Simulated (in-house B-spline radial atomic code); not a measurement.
## Ionising the dubnium ion Db⁶⁶⁺ with different functionals

Computed with a B-spline radial code for spherical atoms: scalar-relativistic (spin-free X2C) Hamiltonian, Fermi nucleus of rms radius 5.95995 fm, spin-polarised at highest spin, spherical fractional occupations for the functionals, the average over the highest-spin determinants for Hartree-Fock. The ionisation energy is the difference of two self-consistent energies, [Kr] 4d3 → [Kr] 4d2, without Breit or QED terms; ε is the level of the shell that loses the electron (its least bound occupied spin orbital). There is no spin-orbit coupling in this Hamiltonian.

Hybrids are left out here: with spherical fractional occupations of an open shell their exact exchange keeps a self-interaction that integer-occupation calculations don't have.

| method | rung | ΔSCF (eV) | -ε(4d) (eV) |
| --- | --- | --- | --- |
| Hartree-Fock | Hartree-Fock | 4652.2 | 4653.3 |
| AM05 | GGA | 4653.6 | 4608.7 |
| PBEsol | GGA | 4653.6 | 4608.8 |
| SCAN | meta-GGA | 4654.4 | 4610.4 |

Q: Among the functionals, which spreads more, the ΔSCF values or the orbital energies?

A: The orbital energies: ΔSCF values span about 0.8 eV and the orbital energies 1.6 eV.

Q: How do they compare with the NIST value?

A: NIST lists 4710 eV ± 40 (tabulated theory, ground level to ground level). Errors run from -57.8 to -55.6 eV; all lie within about twice that uncertainty, so the table can't rank the methods. Hartree-Fock also lacks correlation.

Time and hardware: 4 timed runs behind this took 0.16 to 0.37 s of wall time each, on one thread (processor not recorded).
